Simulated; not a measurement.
Reactions of CH$_{5}$FOSn (`[CH3][SnH]([OH])[F]`).

Program: an electronic-structure code. Geometries: PBE0-D4/def2-TZVP. ΔE: electronic, gas phase. CBS: MP2 limit from def2 TZ/QZ plus the TZ coupled-cluster correction, frozen cores. This one scheme is used for every species. DFT in def2-TZVPP. def2 core potentials past Kr. For Br, Sb, Sn outer-core shells are correlated without core-valence functions, which leaves a few kJ/mol of doubt a bond. Scalar relativity is left out up to krypton. One conformer a species, not always the lowest.

| reaction | CCSD/CBS(def2) (kJ/mol) | HF/CBS(def2) (kJ/mol) | B2PLYP (kJ/mol) | CCSD(T)/CBS(def2) (kJ/mol) |
| --- | --- | --- | --- | --- |
| `[CH3][SnH]([OH])[F]` + `C=NCN[SiH3]` → `C=[N][SnH]([CH3])[OH]` + `FCN[SiH3]` | 82 | 81 | 77 | 81 |
| `[CH3][SnH]([OH])[F]` + H₂ → `[CH3][SnH2][F]` + H₂O | 11 | -1 | 14 | 15 |
| `[CH3][SnH]([OH])[F]` → H–F + `[CH3][Sn][OH]` | 88 | 98 | 77 | 89 |
| `[CH3][SnH]([OH])[F]` → `FC[O][SnH3]` | 205 | 177 | 193 | 206 |
| `[CH3][SnH]([OH])[F]` + HBr → `[CH3][SnH]([F])[Br]` + H₂O | -86 | -89 | -78 | -85 |
| `[CH3][SnH]([OH])[F]` + `[NH2][SbH][SiH3]` → `[NH2][SnH]([OH])[F]` + `[CH3][SbH][SiH3]` | -18 | -18 | -15 | -18 |
| `[CH3][SnH]([OH])[F]` + HBr → `[CH3][SnH]([OH])[Br]` + H–F | -52 | -45 | -42 | -52 |
| `[CH3][SnH]([OH])[F]` + `C[SiH](O)O` → `[OH][SnH2][F]` + `CO[SiH](C)O` | 101 | 79 | 94 | 102 |

Largest T1 diagnostic: 0.016, for `[CH3][Sn][OH]`.

Wall times of runs on species here (2 to 13 atoms): PBE0-D4/def2-TZVPP single point (19 runs), 0.05 to 13 s each on 2 to 4 threads, plus one NVIDIA H100 GPU for one of the runs; PBE0-D4/def2-TZVP vibrational analysis (16 runs), 0.15 s to 4.4 min each on 2 to 4 threads. They ran on various AMD EPYC, Arm Neoverse and Intel Xeon processors (where recorded). Some hosts and some GPUs were shared, so the times are rough. The program was a development build.
